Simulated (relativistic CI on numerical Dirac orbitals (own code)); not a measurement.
# One change at a time: Th LXX

Base calculation: Dirac-Coulomb-Breit CI, KLI orbitals optimised for each configuration, model QED (radiative potential, 1s self-energy scaled to tabulated hydrogen-like ionisation energies), unscaled Slater integrals.

Configuration list (outside the closed core [Ne]): 3s2 3p6 3d3, 3s2 3p5 3d4, 3s 3p6 3d4, 3s2 3p6 3d2 4s, 3s2 3p6 3d2 4p, 3s2 3p6 3d2 4d, 3s2 3p5 3d3 4s, 3s2 3p6 3d2 4f, 3s2 3p5 3d3 4p, 3s 3p6 3d3 4s, 3s2 3p6 3d 4s 4p, 3p6 3d5, 3p5 3d6, 3p5 3d5 4s, 3s2 3p6 3d 4s2, 3s2 3p6 4s2 4p, 3s2 3p6 4s2 4d, 3p6 3d4 4s, 3p5 3d4 4s2. Double excitations out of closed p, d and f shells are left out; levels of such configurations are missing from the list, as are those of other unlisted configurations, and high levels can miss mixing partners. These lack a partner that the ground configuration has and come out too high: 3s2 3p5 3d3 4p.

Variants: (1) valence Slater integrals scaled by 0.9; (2) only the first 3 configurations; (3) one mean potential for all configurations. Shifts of the energy above 3s2 3p6 3d3 2D_3/2, in eV, for the lowest level and the first level of each name with at least 55 % of one term (blank where a level changes its place among those of its configuration and J or its character, or is not in the variant):

| Level | Base | Δ(1) | Δ(2) | Δ(3) |
| --- | --- | --- | --- | --- |
| 3s2 3p6 3d3 2D_3/2 | 0.000 | 0.000 | 0.000 | 0.000 |
| 3s2 3p6 3d3 4F_5/2 | 174.091 | +1.168 | -0.113 | +0.013 |
| 3s2 3p6 3d3 4P_1/2 | 189.216 | -0.356 | -0.110 | +0.011 |
| 3s2 3p6 3d3 4F_7/2 | 359.018 | +1.182 | -0.180 | +0.025 |
| 3s2 3p6 3d3 2H_11/2 | 376.464 | -0.862 | -0.223 | +0.025 |
| 3s2 3p6 3d3 2P_1/2 | 376.977 | -0.445 | -0.162 | +0.022 |
| 3s2 3p6 3d3 2F_7/2 | 389.686 | -1.965 | -0.187 | +0.022 |
| 3s2 3p5 3d4 2K°_15/2 | 735.099 | +2.365 | -0.643 | -0.283 |
| 3s2 3p5 3d4 2I°_13/2 | 748.313 | +1.241 | -0.620 | -0.281 |

At this charge energies of transitions that change n are usually good to better than 1 %, and those within a shell (Δn = 0) to a few per cent.

Ionisation energy from the two ground configurations alone: base 8353.36 eV. The NIST ASD value (theoretical) is 8350 eV.

LS names give the leading component of a level, which can be under half, so a name can repeat, a term be missing and a line seem to break the LS rules.

Run times: 4 timed runs behind this took 0.32 to 2 s of wall time each, on one thread of AMD EPYC 7R43 (Zen 3). The hosts were shared, so the times are rough.
